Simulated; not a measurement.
System: C3H8O, charge 0, singlet. C3H8O (SMILES CCCO).
B3LYP-D3(BJ)/def2-TZVP minimum from the program:
```xyz
12

C     -1.8645    -0.1931    -0.3023
C     -0.5633    -0.0415     0.4803
C      0.6470     0.0514    -0.4275
O      1.8098     0.1901     0.3857
H     -1.8566    -1.0970    -0.9161
H     -2.0299     0.6578    -0.9677
H     -2.7210    -0.2579     0.3699
H     -0.5982     0.8550     1.1046
H     -0.4258    -0.8898     1.1558
H      0.5406     0.9120    -1.1014
H      0.7147    -0.8511    -1.0496
H      2.5829     0.2497    -0.1841
```

Atomisation energy term by term, kcal/mol (programs: the program). Radicals and triplets start from unrestricted determinants; spin-orbit coupling is neglected. Correlated methods leave the cores frozen. Rows without X2C or -DK are non-relativistic. CBS(X,Y): correlation extrapolated as X^-3, Hartree-Fock from the larger set. A bracket is a step between two methods taken in the basis named. '+ core + X2C': CCSD(T) terms for core correlation (cc-pwCVTZ) and scalar relativity (cc-pVTZ-DK). For partners of very few electrons the exact lower level stands in for a higher one.

```tsv
term	basis	kcal/mol
Hartree-Fock	cc-pVQZ	820.48
CCSD correlation	CBS(cc-pVTZ,cc-pVQZ)	268.22
(T)	CBS(cc-pVTZ,cc-pVQZ)	14.68
CCSDT(Q) - CCSD(T)	cc-pVDZ	0.58
core correlation	cc-pwCVTZ	3.72
scalar relativity	X2C, cc-pVTZ-DK	-0.85
minus zero-point energy	B3LYP-D3(BJ)/def2-TZVP, harmonic	-67.88
sum: D0		1039.0
```
